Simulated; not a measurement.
Species: Lr29+. Configuration: [Xe] 4f14 5d6 (the NIST ground configuration). All-electron calculation, Dirac Kohn-Sham, PBE, spin-unpolarised, spherical densities, point nucleus; open shells are shared between the two j in proportion to 2j + 1. Program: a radial shooting solver on a logarithmic mesh with Libxc functionals.

Unscreened Slater integrals over Kohn-Sham orbitals (eV). Large and small components are both included.

F0(5d5/2,5d5/2): 38.821
F2(5d5/2,5d5/2): 20.555
F4(5d5/2,5d5/2): 14.240
F0(5d5/2,5d3/2): 39.338
F2(5d5/2,5d3/2): 20.789
G2(5d5/2,5d3/2): 20.678
G4(5d5/2,5d3/2): 14.331
F0(5d5/2,5p3/2): 40.036
F2(5d5/2,5p3/2): 21.215
G1(5d5/2,5p3/2): 26.873
G3(5d5/2,5p3/2): 17.172
F0(5d5/2,5p1/2): 41.934
G3(5d5/2,5p1/2): 15.632
F0(5d3/2,5d3/2): 39.887
F2(5d3/2,5d3/2): 21.091
F0(5d3/2,5p3/2): 40.623
F2(5d3/2,5p3/2): 21.588
G1(5d3/2,5p3/2): 27.384
G3(5d3/2,5p3/2): 17.539
F0(5d3/2,5p1/2): 42.659
G1(5d3/2,5p1/2): 26.178
F0(5p3/2,5p3/2): 41.431
F2(5p3/2,5p3/2): 22.251
F0(5p3/2,5p1/2): 43.622
G2(5p3/2,5p1/2): 21.208
F0(5p1/2,5p1/2): 46.469

Cost: the run behind this needed 0.15 s of wall time on one thread (processor not recorded).
